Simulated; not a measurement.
Consider the formal exchange of groups at a C–O bond: `C[O][In]([OH])[F]` + `[SiH3][O][GeH]` → `[CH3][Ge][O][SiH3]` + `[OH][In]([OH])[F]`.

Calculated with an electronic-structure code (gas phase, PBE0-D4/def2-TZVP geometries, no zero-point term in ΔE). CCSD(T)/CBS is the MP2 limit (def2-TZVPP, def2-QZVPP) plus CCSD(T) − MP2 in def2-TZVPP, frozen cores. Functionals use def2-TZVPP. def2 core potentials past Kr. For Ge, In outer-core shells are correlated without core-valence functions, which leaves a few kJ/mol of doubt a bond. Scalar relativity is left out up to krypton. Each species was taken in one conformer, which may not be the lowest.

CCSD(T)/CBS gives -27.4 kcal/mol.

Task: Another level gave -24.7 kcal/mol. Which?
A. MP2/def2-TZVPP
B. PBE0/def2-TZVPP
C. HF/def2-TZVPP
D. CAM-B3LYP-D4/def2-TZVPP

Result: D. CAM-B3LYP-D4 -24.7, HF/def2-TZVPP -22.2, PBE0 -25.9, MP2/def2-TZVPP -28.8 kcal/mol.

Largest T1 diagnostic among the species: 0.017.

In def2-TZVPP, CCSD(T) changes the Hartree–Fock value by −4.1 kcal/mol (the triples alone add −0.4 kcal/mol) and MP2 changes it by −6.5 kcal/mol. At CCSD(T), def2-SVP lies +7.2 kcal/mol from the extrapolated value and def2-TZVPP +1.0 kcal/mol.

CCSD(T)/CBS has its own doubt, a few kJ/mol and more with outer-core shells, so smaller differences from it don't rank the levels.

Wall times of runs on species here (6 to 10 atoms): PBE0-D4/def2-TZVPP single point (4 runs), 2.1 to 6.5 s each; PBE0-D4/def2-TZVP vibrational analysis (4 runs), 67 s to 7.9 min each. They ran on 2 to 4 threads of Arm Neoverse V1 (where recorded). Some hosts were shared, so the times are rough. The program was a development build.
